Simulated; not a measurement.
CH6BClOSi can be A, `CB(Cl)O[SiH3]`, or B, `OB(Cl)C[SiH3]`.

Isolated molecules relaxed with PBE0-D4/def2-TZVP; ΔE leaves out vibrations. CCSD(T)/CBS adds triple-zeta CCSD(T) − MP2 to the extrapolated MP2 energy (def2 sets, frozen cores). Functionals use def2-TZVPP. Each species was taken in one conformer, which may not be the lowest.

Q: Which is lower in electronic energy at CCSD(T)/CBS, and by how much? (An estimate is asked.)

A: Computed: A, by 18.9 kcal/mol.

Q: Give E(B) − E(A) in kcal/mol with PBE-D4, r2SCAN-D4, HF/def2-TZVPP, CCSD/def2-TZVPP, CCSD(T)/def2-TZVPP, B2PLYP, ωB97M-V. (Best estimate.)

A: The calculation gave: PBE-D4 15.5, r2SCAN-D4 18.2, HF/def2-TZVPP 23.4, CCSD/def2-TZVPP 19.2, CCSD(T)/def2-TZVPP 18.5, B2PLYP 19.7, ωB97M-V 18.3. None reverses the order clearly.

Q: Does the order hold for the free energy at 298.15 K (harmonic terms from PBE0-D4)? (An estimate is asked.)

A: Computed: Yes: G(B) − G(A) = +19.6 kcal/mol, for one conformer each. Modes under 60 cm⁻¹, often nearly free rotors, make the harmonic entropy too high.

Largest T1 diagnostic: 0.012.

At CCSD(T), def2-SVP lies −2.5 kcal/mol from the extrapolated value and def2-TZVPP −0.4 kcal/mol. From PBE to PBE0 (25 % exact exchange), in def2-TZVPP and without D4, E(B) − E(A) moves by +0.9 kcal/mol.

Wall times of runs on species here (11 atoms): PBE-D4/def2-TZVPP single point (2 runs), 2.6 to 2.9 s each; r2SCAN-D4/def2-TZVPP single point (2 runs), 5 to 5.5 s each; wB97M-V/def2-TZVPP single point (2 runs), 12 to 14 s each; CCSD(T)/def2-TZVPP single point (2 runs), 2.3 to 2.9 min each. They ran on 4 threads of Arm Neoverse V1 (where recorded). Some hosts were shared, so the times are rough. The program was a development build.
